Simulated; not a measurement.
A set of 12 reactions (substitution), with CCSD(T)/CBS values in kJ/mol:

```json
{"reaction": "`CC(N)N[SiH3]` + `[CH3][SnH]([OH])[SH]` → `C[O][SnH]([CH3])[SH]` + `NCN[SiH3]`", "ΔE": "73.8"}
{"reaction": "`[OH][AlH][CH2]S` + CH₃OH → `CO[CH2][AlH][OH]` + H₂S", "ΔE": "50.9"}
{"reaction": "`C[As]1N[SiH2]1` + `O[SiH](O)Br` → `CO[SiH](O)Br` + `N1[SiH2][AsH]1`", "ΔE": "70.7"}
{"reaction": "`C[CH2][Ga]([Cl])[Cl]` + `C[O][Sn]([CH3])([F])[SH]` → `C[O][Sn]([CH3])([F])[S]C` + `[CH3][Ga]([Cl])[Cl]`", "ΔE": "6.5"}
{"reaction": "`CNCNC` + CH₃SH → `CNCSC` + CH₃NH₂", "ΔE": "-14.5"}
{"reaction": "`[AlH2][CH2]CBr` + HCl → `ClCBr` + `[CH3][AlH2]`", "ΔE": "35.4"}
{"reaction": "`COC(=O)C(=O)OC` + `CCCO` → `CCCOC(=O)OC` + `COC=O`", "ΔE": "-47.8"}
{"reaction": "`C=C[SiH](F)O[SiH3]` + `[SiH3]S` → `C=CS[SiH3]` + `F[SiH2]O[SiH3]`", "ΔE": "51.6"}
{"reaction": "`BCC[SiH3]` + H₂Se → `[SiH3]CC[SeH]` + BH₃", "ΔE": "45.5"}
{"reaction": "`N[SiH2]NCO` + `[GeH3][TeH]` → `OC[Te][GeH3]` + `N[SiH2]N`", "ΔE": "-11.3"}
{"reaction": "`NC(S)CC=O` + NH₃ → `NC(N)S` + `CC=O`", "ΔE": "16.1"}
{"reaction": "`C=CS[Si](F)(F)F` + `COCO` → `C=COCOC` + `F[Si](F)(F)S`", "ΔE": "12.2"}
```

Program: an electronic-structure code. Geometries: PBE0-D4/def2-TZVP. ΔE: electronic, gas phase. CCSD(T)/CBS adds triple-zeta CCSD(T) − MP2 to the extrapolated MP2 energy (def2 sets, frozen cores). This one scheme is used for every species. DFT in def2-TZVPP. def2 core potentials past Kr. For As, Br, Ga, Ge, Se, Sn, Te outer-core shells are correlated without core-valence functions, which leaves a few kJ/mol of doubt a bond. Scalar relativity is left out up to krypton. One conformer a species, not always the lowest.

(1) Give the mean, mean absolute and largest difference (level minus CCSD(T)/CBS, kJ/mol) for: r2SCAN-D4, PBE0-D4, ωB97X-V, ωB97M-V, B2PLYP, PBE, PBE0, SCS-MP2/def2-TZVPP, CCSD/def2-TZVPP, CCSD(T)/def2-TZVPP, HF/def2-QZVPP, MP2/def2-QZVPP, SCS-MP2/def2-QZVPP, MP2/CBS(def2). (Best estimate.)

The largest T1 diagnostic in the set is 0.016, for `COC(=O)C(=O)OC` (customary mark 0.02).

CCSD(T)/CBS is a level of theory with its own doubt, and the functionals carry their triple-zeta basis error, so these figures describe this set and don't rank the functionals.

Results:

(1) The program gave:
```csv
level,mean,mean absolute,largest
r2SCAN-D4,-2.0,3.8,8.5
PBE0-D4,-0.9,3.1,-7.5
ωB97X-V,-1.8,5.0,12.7
ωB97M-V,-0.4,3.8,9.6
B2PLYP,-2.5,4.0,-9.2
PBE,-3.2,5.5,-13.5
PBE0,-1.3,4.5,-11.7
SCS-MP2/def2-TZVPP,-0.7,2.2,-6.7
CCSD/def2-TZVPP,0.4,4.3,11.7
CCSD(T)/def2-TZVPP,0.2,2.8,8.0
HF/def2-QZVPP,-4.2,11.0,22.5
MP2/def2-QZVPP,1.0,3.4,7.9
SCS-MP2/def2-QZVPP,-0.8,1.5,-5.9
MP2/CBS(def2),0.9,4.5,8.5
```

Wall-clock times of runs on species here (2 to 18 atoms): PBE0-D4/def2-TZVPP single point (48 runs), 0.2 to 5.5 s each on 2 to 4 threads, plus one NVIDIA H100 GPU for 9 of the runs; wB97X-V/def2-TZVPP single point (48 runs), 0.45 to 14 s each on 2 to 4 threads, plus one NVIDIA H100 GPU for 9 of the runs; MP2/def2-QZVPP single point (37 runs), 3.2 to 45 s each on 2 to 4 threads, plus one NVIDIA H100 GPU for 10 of the runs; PBE0-D4/def2-TZVP vibrational analysis (31 runs), 1.5 s to 4.2 min each on 2 to 4 threads, plus one NVIDIA H100 GPU for 3 of the runs. They ran on various AMD EPYC, Arm Neoverse and Intel Xeon processors (where recorded). Some hosts and some GPUs were shared, and the program was a development build.
